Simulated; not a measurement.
Values are calculated unless marked as measured or tabulated.
Polarisability of the aluminium ion Al3+, [Ne], at imaginary frequency. Code: a radial shooting solver on a logarithmic mesh with Libxc functionals. Model: scalar-relativistic Kohn-Sham, LB94 model potential, spin-polarised, spherical densities, finite nucleus; Fermi nuclear charge, rms radius 3.061 fm. Response by self-consistent Sternheimer equations with the Hartree and adiabatic LDA kernel, the relativistic mass of each level held fixed and spin-orbit coupling left out.

w (hartree),alpha1(iw) (bohr^3),alpha2(iw) (bohr^5)
0.00266,0.2786,0.2357
0.0143,0.2786,0.2357
0.0360,0.2786,0.2357
0.0697,0.2785,0.2357
0.118,0.2784,0.2355
0.186,0.2780,0.2353
0.280,0.2773,0.2347
0.413,0.2757,0.2336
0.605,0.2725,0.2311
0.892,0.2658,0.2260
1.35,0.2514,0.2151
2.12,0.2214,0.1919
3.59,0.1650,0.1466
6.94,0.08583,0.07853
17.5,0.02175,0.01964

Static values: alpha1 = 0.2786 bohr^3 (0.04129 angstrom^3; uncoupled 0.3139), alpha2 = 0.2357 bohr^5, alpha3 = 0.3388 bohr^7. C6 = 0.2601, C8 = 1.135, triple-dipole C9 = 0.05260 atomic units. One-pole (London) frequency 4 C6 / (3 alpha1^2) = 4.467 hartree, against 4.313 for minus the highest occupied eigenvalue.

Run time: the run behind this took 0.26 s of wall time on one thread (processor not recorded).
